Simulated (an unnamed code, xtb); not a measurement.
One start, two levels: Bi(CH3)2, start shape: bent 150.

```xyz
9

Bi    -0.1756    -0.3723    -0.3919
C     -0.1119     1.5620    -1.4332
H      0.2194     2.3367    -0.7417
H      0.5832     1.5017    -2.2705
H     -1.1066     1.8083    -1.8044
C      0.1122    -1.5614     1.4337
H     -0.1329    -2.6041     1.2313
H      1.1511    -1.4887     1.7553
H     -0.5388    -1.1821     2.2214
```
Charge 0, spin multiplicity 2.

With GFN2-xTB as run in xtb the first stationary point (first-order saddle, 54i cm⁻¹; Cs, bent, 92°, probably held by the symmetry of the start) lies 42.3 kcal/mol below the start; after following the imaginary mode down by a further 0.16 kcal/mol, the intended bonds are there, in a shape that is bent, 92°; point group C2v.

Task: What does PBE0-D3(BJ)/def2-TZVP with def2 ECPs, unrestricted (unnamed code) give from the same start?

Result: The same connectivity: the first stationary point (first-order saddle, 89i cm⁻¹; Cs, bent, 93°, probably held by the symmetry of the start) lies 42.6 kcal/mol below the start; after following the imaginary mode down by a further 0.47 kcal/mol, the intended bonds are there, in a shape that is bent, 92°; point group C2v.
Distances (Å): Bi1–C2 2.257, Bi1–C6 2.257, C2–H3 1.090, C2–H4 1.090, C2–H5 1.089, C6–H7 1.089, C6–H8 1.090, C6–H9 1.090; angles (°): C2–Bi1–C6 92.1, Bi1–C2–H3 109.1, Bi1–C2–H4 109.1, Bi1–C2–H5 109.7, H3–C2–H4 109.4, H3–C2–H5 109.7, H4–C2–H5 109.7, Bi1–C6–H7 109.7, Bi1–C6–H8 109.1, Bi1–C6–H9 109.1, H7–C6–H8 109.7, H7–C6–H9 109.7, H8–C6–H9 109.4. Spin–orbit coupling is left out, which matters for heavy atoms.
GFN2-xTB: This xTB method has no spin polarisation; the multiplicity only sets the occupations.
PBE0-D3(BJ): <S²> = 0.75. Bonds are judged by distance (1.2 times the sum of covalent radii, 1.32 for bridging hydrogen, 1.5 where pieces are held stiffly; atoms across a flat four-ring of two O, N, S or halogen bridges, and doubly bridged s-block atoms, are not joined).
